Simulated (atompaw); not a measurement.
**Pseudopotential generation for N (Z = 7): PAW (atompaw), PBEsol, non-relativistic.**

| Item | Value |
| --- | --- |
| Element | N (Z = 7) |
| Generator | atompaw 4.2.0.5 |
| Type | PAW |
| Functional | PBEsol |
| Relativity | non-relativistic |
| Frozen core | [He] |
| Valence charge | 5 |
| Reference configuration | 2s2 2p3 |
| Partial waves | 2s (bound): rc 1.00 bohr; 2s channel at -0.4 Ry: rc 1.20 bohr; 2p (bound): rc 1.20 bohr; 2p channel at -0.1 Ry: rc 1.20 bohr; 3d channel at 0.45 Ry: rc 1.20 bohr; 3d channel at 2 Ry: rc 1.20 bohr |
| Local potential | troulliermartins scheme with l = 3 at 0 Ry, radius 0.85 bohr |
| Core correction | smooth core density matched at 0.70 bohr |
| Augmentation charge | sinc compensation charge, radius 1.10 bohr; PAW radius 1.20 bohr; waves and projectors: custom polynom gramschmidtortho |

All-electron outer shells of the reference configuration (PBEsol, non-relativistic, ld1.x):

```tsv
shell	level (eV)	outermost node (bohr)	outermost maximum (bohr)
2s	-18.43	0.32	1.02
2p	-7.04	–	0.98
```

Results:

| Quantity | Value |
| --- | --- |
| Cutoffs needed | 45 Ry and 70 Ry (the cutoffs (Ry, on a coarse ladder) from which the occupation-weighted sum of valence levels, in a spherical-Bessel basis at the reference potential, stays within 10 and 1 mRy of its value at 400 Ry) |
| Ghost test | no extra level below or beside the all-electron valence levels (s, p, d, f tested) (spherical-Bessel basis up to 400 Ry, 20 bohr box) |
| Lowest eigenvalue of the overlap operator | 0.04 (s channel) |
| Overlap eigenvalues printed by atompaw (projector basis) | 0.377, 1.04, 2.44, 5.27, 77.3, 1.26e+04 |
| Share of each valence orbital outside the PAW sphere | 2s 51 %, 2p 55 % |

Generation and tests took about 0.4 s on one core of a shared server CPU.
